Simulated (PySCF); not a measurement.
Run record: EPR job, `C[Si@@H]1CNB[N]1` [radical].

Computed with UKS B3LYP, pcH-1 on B C H N Si, non-relativistic, mean-field spin-orbit, GIAO (PySCF 2.14.0). Geometry: GFN2-xTB. The command runs a driver script over a list of jobs; the input below is this job's line of settings and its coordinates in Å.

Command:
```bash
OMP_NUM_THREADS=1 python probes_run.py task.json out
```

Input:
```
{"job": {"kind": "epr", "basis": "pcH-1"}, "charge": 0, "multiplicity": 2}
C     -2.125907    -0.325907     0.140580
Si    -0.565533     0.024896     1.173793
C      0.696238     1.053883     0.018053
N      1.661209     0.073133    -0.344143
B      1.712795    -1.080568     0.490529
N      0.651666    -1.107449     1.414789
H     -2.688863     0.579727    -0.065248
H     -1.879472    -0.798480    -0.805422
H     -2.772630    -0.999145     0.693226
H     -0.915904     0.797171     2.370936
H      1.088870     1.786730     0.724258
H      0.296358     1.576156    -0.851570
H      2.288550     0.305797    -1.100553
H      2.551945    -1.886418     0.398632
```

Question: Estimate the output.

Answer: 
```
UKS, coarse grid
  cycle   1  E = -504.77715607  |g| = 5.21e-01
  cycle   2  E = -504.17858576  |g| = 1.15e+00
  cycle   3  E = -504.90005753  |g| = 2.14e-01
  cycle   4  E = -504.91675650  |g| = 1.42e-01
  cycle   5  E = -504.92539094  |g| = 4.82e-02
  cycle   6  E = -504.92626484  |g| = 3.04e-02
  cycle   7  E = -504.92680799  |g| = 1.22e-02
  cycle   8  E = -504.92692358  |g| = 4.06e-03
  cycle   9  E = -504.92694413  |g| = 2.48e-03
  cycle  10  E = -504.92695766  |g| = 1.91e-03
  cycle  11  E = -504.92696749  |g| = 8.45e-04
UKS, final grid
  cycle   1  E = -504.92698538  |g| = 1.09e-03
  cycle   2  E = -504.92698431  |g| = 2.63e-03
  cycle   3  E = -504.92698760  |g| = 4.54e-04
  cycle   4  E = -504.92698819  |g| = 5.02e-04
  cycle   5  E = -504.92698987  |g| = 1.79e-04
  cycle   6  E = -504.92698994  |g| = 9.11e-05
  cycle   7  E = -504.92698995  |g| = 4.91e-05
  cycle   8  E = -504.92698995  |g| = 1.08e-05
E = -504.92698995 Eh   <S^2> = 0.7595 (exact 0.7500)
g shifts (ppm)      1          2          3
  rmc          -214       -214       -214
  gc             14          8         43
  oz_so         557       2973       8750
  total         357       2768       8580
hyperfine (MHz)  atom isotope    a_iso     a_fc   dipolar eigenvalues
    0   13C      25.95      25.95     -3.53     -3.26      6.79
    1  29Si      52.37      52.44    -11.06      3.03      8.03
    2   13C      42.39      42.38    -12.86    -10.00     22.86
    3   14N      12.56      12.60    -11.02    -10.08     21.10
    4   11B      -2.56      -2.59     -9.44      0.57      8.87
    5   14N      40.21      39.98    -30.73    -30.36     61.09
    6    1H      -2.21      -2.21     -2.41     -1.10      3.51
    7    1H      -2.36      -2.36     -2.36     -1.02      3.38
    8    1H       2.55       2.54     -2.53     -0.51      3.03
    9    1H       1.43       1.42     -3.64     -1.54      5.18
   10    1H      50.77      50.78     -5.50     -1.13      6.63
   11    1H      -9.71      -9.71     -6.53     -2.25      8.78
   12    1H     -18.31     -18.30    -13.69     -4.49     18.18
   13    1H      36.42      36.40     -4.86     -1.60      6.46
```

rmc, gc and oz_so are the mass-correction, gauge-correction and orbital-Zeeman/spin–orbit parts of the g shift along its three principal axes; a_iso is the isotropic hyperfine coupling and a_fc its Fermi-contact part. The program numbers atoms from 0.

Question: How far is ⟨S²⟩ from the pure-spin value?

Answer: S = 0.5 gives S(S+1) = 0.75; the run has 0.7595, 0.0095 more.

Question: Get g_iso from the total shifts.

Answer: Their mean is 3901 ppm; added to g_e = 2.002319 it gives 2.00622.

Main results: ⟨S²⟩ 0.760; g_iso 2.0062.

The structure is a single GFN2-xTB conformer in the gas phase; no vibrational or solvent corrections.

Question: How long does this job take on one thread of an Arm Neoverse V1, no GPU, on a shared host? And the peak memory of the process?

Answer: About 61 s (density and orbital grids were written too), with 0.85 GiB resident at the peak, the Python interpreter and its libraries included.
Labels such as C1 count atoms from 1, the log's own numbers from 0.
